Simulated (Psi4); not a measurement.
benzonitrile (C₇H₅N), singlet, geometry from GFN2-xTB, with bond 12-7 at 2.0 times its length.

The Psi4 input:
```
memory 2 GB

molecule mol {
0 1
  N     3.119550    0.555099    0.020989
  C     1.990922    0.354269    0.013396
  C     0.598413    0.106483    0.004026
  C    -0.297591    1.172263    0.091701
  C    -1.656572    0.922704    0.081966
  C    -2.125845   -0.378277   -0.014303
  C    -1.235393   -1.437306   -0.101424
  C     0.126265   -1.202749   -0.092854
  H     0.079333    2.181717    0.166310
  H    -2.353095    1.745007    0.149647
  H    -3.188909   -0.567441   -0.021456
  H    -1.973746   -3.461178   -0.251128
  H     0.829201   -2.020051   -0.160197
}

set basis sto-3g
set reference rhf

energy('scf')
print_variables()
```

**Question.** What total energy does HF/STO-3G run with Psi4 1.11 give?

**Answer.** -318.1687 Eh

**Question.** Estimate the dipole moment that HF/STO-3G returns for this input.

**Answer.** 3.44 D

**Question.** Estimate the number of basis functions that HF/STO-3G returns for this input.

**Answer.** 45

**Question.** Give the nuclear repulsion energy at the level HF/STO-3G.

**Answer.** 298.5263 Eh
